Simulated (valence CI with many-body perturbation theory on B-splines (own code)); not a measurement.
**Fr³⁺: fill in the table**

Level of theory: relativistic CI+MBPT: six valence electrons over a frozen Dirac-Fock core [Xe] 4f14 5d10, radial functions for each j: 9 s, 9 p, 8 d, 6 f, 3 g, 1 h, with the one-electron correlation potential Σ1, the two-electron term Σ2, the three-electron term Σ3, Breit, model QED; selected CI, second order for the rest, scaled by the run's own slope (own B-spline code, finite nucleus).

No measured spectrum was set against this ion. As an estimate, levels hold to about 250 cm⁻¹ or 0.2 % of their energy and the worst to 1 %, as in measured heavy ions of charge 2 to 7. Among the levels kept, up to 820 cm⁻¹ of a level comes from second order outside the variational space, and about a tenth of that is noise between levels of different J, which matters for small intervals.

```
                             Level  E (cm⁻¹)
        (6s^2 6p1/2^2 6p3/2^2) J=2       0.0
        (6s^2 6p1/2^2 6p3/2^2) J=0     12157
          (6s^2 6p1/2 6p3/2^3) J=1     40149
          (6s^2 6p1/2 6p3/2^3) J=2     46628
                (6s^2 6p3/2^4) J=0     93911
    (6s^2 6p1/2^2 6p3/2 6d3/2) J=2         ?
    (6s^2 6p1/2^2 6p3/2 6d3/2) J=1    129010
    (6s^2 6p1/2^2 6p3/2 6d3/2) J=3    129256
    (6s^2 6p1/2^2 6p3/2 6d3/2) J=0         ?
    (6s^2 6p1/2^2 6p3/2 6d5/2) J=2    131908
    (6s^2 6p1/2^2 6p3/2 6d5/2) J=4    132400
       (6s^2 6p1/2^2 6p3/2 7s) J=2         ?
       (6s^2 6p1/2^2 6p3/2 7s) J=1    138227
    (6s^2 6p1/2^2 6p3/2 6d5/2) J=3         ?
    (6s^2 6p1/2^2 6p3/2 6d5/2) J=1    149309
          (6s 6p1/2^2 6p3/2^3) J=2         ?
    (5f5/2 6s^2 6p1/2^2 6p3/2) J=3         ?
(6s^2 6p1/2 6p3/2^2 6d3/2) J=1 [a]    158259
    (5f5/2 6s^2 6p1/2^2 6p3/2) J=4    158773
    (5f5/2 6s^2 6p1/2^2 6p3/2) J=2    161137
```

Levels are named by their leading jj configuration (3d3/2^4 stands for four electrons in 3d with j = 3/2), which in mixed levels can hold well under half, so a name can repeat and another be missing. Letters in brackets count levels of one name in rising energy.

Task: The levels stand in rising order. What does the calculation give for the missing energies?

Result: (6s^2 6p1/2^2 6p3/2 6d3/2) J=2 126997; (6s^2 6p1/2^2 6p3/2 6d3/2) J=0 130207; (6s^2 6p1/2^2 6p3/2 7s) J=2 137884; (6s^2 6p1/2^2 6p3/2 6d5/2) J=3 144840; (6s 6p1/2^2 6p3/2^3) J=2 151012; (5f5/2 6s^2 6p1/2^2 6p3/2) J=3 156807.

Run time: the run behind this took 31 min on one thread of Intel Xeon at 2.3 GHz. The host was shared with other jobs.
